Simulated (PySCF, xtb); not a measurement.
C2H6O2, SMILES OCCO.

GFN2-xTB (xtb 6.7.1) at its own geometry gives an orbital gap of 11.90 eV and a dipole moment of 2.84 D.

Coordinates come from a B3LYP-D3(BJ)/def2-SVP optimisation. One conformer was computed; it need not be the lowest.

Task: What does PBE/def2-TZVP in PySCF give? (The exact figures need the calculation; the answer reports its results.)

Result: gap 5.93 eV (levels -6.04 and -0.11 eV), dipole 2.47 D.
